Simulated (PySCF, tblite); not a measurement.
Isomers of C4H13ClSSi2, one GFN2-xTB conformer each. Single-point energies are computed at PBE0/pcSseg-1 (PySCF, gas phase, no added dispersion term), electronic only.

```tsv
SMILES	GFN2-xTB relative energy (kcal/mol)
CC(C)[SiH2]SC[SiH2]Cl	0.0
CS[C@@](C)([SiH3])C[SiH2]Cl	18.4
CS[SiH2]C[C@@H](C)[SiH2]Cl	0.4
```

Conformers: `[CH3:1][CH:2]([CH3:3])[SiH2:4][S:5][CH2:6][SiH2:7][Cl:8]` with C1–C2–Si4–S5 62°, C2–Si4–S5–C6 180°, Si4–S5–C6–Si7 180°, S5–C6–Si7–Cl8 180°; `[CH3:1][S:2][C@@:3]([CH3:4])([SiH3:5])[CH2:6][SiH2:7][Cl:8]` with C1–S2–C3–C4 53°, S2–C3–C6–Si7 -178°, C3–C6–Si7–Cl8 -175°; `[CH3:1][S:2][SiH2:3][CH2:4][C@@H:5]([CH3:6])[SiH2:7][Cl:8]` with C1–S2–Si3–C4 -173°, S2–Si3–C4–C5 -45°, Si3–C4–C5–C6 168°, C4–C5–Si7–Cl8 -48°.

Problem. What does PBE0/pcSseg-1 give for the same structures?

Solution. 
```
                     SMILES  PBE0/pcSseg-1 E (Eh)  PBE0/pcSseg-1 (kcal/mol)  GFN2-xTB (kcal/mol)  point group
      CC(C)[SiH2]SC[SiH2]Cl           -1596.89218                       0.0                  0.0           Cs
 CS[SiH2]C[C@@H](C)[SiH2]Cl           -1596.89108                       0.7                  0.4           C1
CS[C@@](C)([SiH3])C[SiH2]Cl           -1596.85017                      26.4                 18.4           C1
```

Both levels put the same isomer lowest; measured from each level's own lowest isomer, the values differ by up to 8.0 kcal/mol (CS[C@@](C)([SiH3])C[SiH2]Cl: 18.4 against 26.4). Neighbours under 2.5 kcal/mol apart (CC(C)[SiH2]SC[SiH2]Cl and CS[SiH2]C[C@@H](C)[SiH2]Cl) can change places with a better method, another conformer or zero-point energy.

Problem. Which frontier levels, dipoles and rotational constants go with these structures?

Solution. 
| SMILES | HOMO (eV, PBE0/pcSseg-1) | LUMO (eV) | dipole (D) | A, B, C (MHz) |
| --- | --- | --- | --- | --- |
| CC(C)[SiH2]SC[SiH2]Cl | -6.94 | -0.11 | 2.01 | 3269, 307.6, 301.6 |
| CS[SiH2]C[C@@H](C)[SiH2]Cl | -6.81 | 0.19 | 1.27 | 1640, 478.9, 445.2 |
| CS[C@@](C)([SiH3])C[SiH2]Cl | -6.47 | -0.10 | 1.80 | 1430, 521.0, 438.0 |

Problem. What happens when harmonic zero-point energies from GFN2-xTB frequencies are added?

Solution. 
| SMILES | ZPE (kcal/mol) | electronic (kcal/mol) | with ZPE (kcal/mol) |
| --- | --- | --- | --- |
| CC(C)[SiH2]SC[SiH2]Cl | 98.0 | 0.0 | 0.0 |
| CS[SiH2]C[C@@H](C)[SiH2]Cl | 97.9 | 0.7 | 0.6 |
| CS[C@@](C)([SiH3])C[SiH2]Cl | 95.3 | 26.4 | 23.7 |

The zero-point energies span 2.7 kcal/mol. The order is unchanged.

Problem. As an exercise, what shares would exp(−E/RT) give at 2000 K from these electronic energies alone (no entropy, no degeneracies)?

Solution. RT = 3.974 kcal/mol: CC(C)[SiH2]SC[SiH2]Cl 54.3 %, CS[SiH2]C[C@@H](C)[SiH2]Cl 45.6 %, CS[C@@](C)([SiH3])C[SiH2]Cl 0.1 %.

Wall time of the runs with 21 atoms in the input: PBE0/pcSseg-1 NMR shielding in PySCF (3 runs), 51 to 99 s each. They ran on one thread of Arm Neoverse N1 or Arm Neoverse V2. Each time covers all that its run computed. The hosts were shared with other jobs, which can slow a run.
